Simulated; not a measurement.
Reactions of `FC(F)=[CH][GeH3]`.

Calculated with an electronic-structure code (gas phase, PBE0-D4/def2-TZVP geometries, no zero-point term in ΔE). CCSD(T)/CBS adds triple-zeta CCSD(T) − MP2 to the extrapolated MP2 energy (def2 sets, frozen cores). DFT in def2-TZVPP. def2 core potentials past Kr. For Br, Ge, In outer-core shells are correlated without core-valence functions, which leaves a few kJ/mol of doubt a bond. Scalar relativity is left out up to krypton. One conformer a species, not always the lowest.

```tsv
reaction	PBE-D4 (kJ/mol)	MP2/CBS(def2) (kJ/mol)	CCSD/CBS(def2) (kJ/mol)	HF/CBS(def2) (kJ/mol)	CCSD(T)/CBS(def2) (kJ/mol)
`FC(F)=[CH][GeH3]` + `[F][Al]1[CH]=[CH]1` → `[GeH3][Al]1[CH]=[CH]1` + `FC=C(F)F`	205	261	242	239	241
`FC(F)=[CH][GeH3]` + HBr → `[GeH3][Br]` + `C=C(F)F`	-85	-85	-87	-107	-84
`FC(F)=[CH][GeH3]` + `C[NH][InH2]` → `C[N]([GeH3])[InH2]` + `C=C(F)F`	-10	-23	-19	-15	-20
`FC(F)=[CH][GeH3]` + `OB1O[SiH2]1` → `[GeH3][B]1O[SiH2]1` + `OC=C(F)F`	198	227	215	228	214
`FC(F)=[CH][GeH3]` + `FBOCF` → `FB[O][GeH3]` + `FCC=C(F)F`	-55	-62	-61	-67	-60
`FC(F)=[CH][GeH3]` + `CC(F)Br` → `C[CH]([GeH3])Br` + `FC=C(F)F`	57	57	55	66	55
`FC(F)=[CH][GeH3]` + `[AlH2][NH][SiH2][SiH3]` → `[SiH3][SiH2][NH][GeH3]` + `FC(F)=[CH][AlH2]`	62	64	64	56	64
`FC(F)=[CH][GeH3]` + `N=C(O)S` → `N=[C](S)[GeH3]` + `OC=C(F)F`	90	99	92	103	91
`FC(F)=[CH][GeH3]` + `CSS` → `CS[S][GeH3]` + `C=C(F)F`	-58	-57	-54	-54	-55
`FC(F)=[CH][GeH3]` + `OBCCl` → `O[B]([GeH3])CCl` + `C=C(F)F`	10	20	15	25	15
```

Largest T1 diagnostic: 0.016, for `C[NH][InH2]`.

Wall times of runs on species here (2 to 13 atoms): PBE-D4/def2-TZVPP single point (26 runs), 0.55 to 4.2 s each on 2 to 4 threads, plus one NVIDIA H100 GPU for one of the runs; CCSD(T)/def2-TZVPP single point (26 runs), 0.89 s to 5 min each on 2 to 4 threads, plus one NVIDIA H100 GPU for 2 of the runs. They ran on various AMD EPYC, Arm Neoverse and Intel Xeon processors (where recorded). Some hosts and some GPUs were shared with other jobs. The program was a development build.
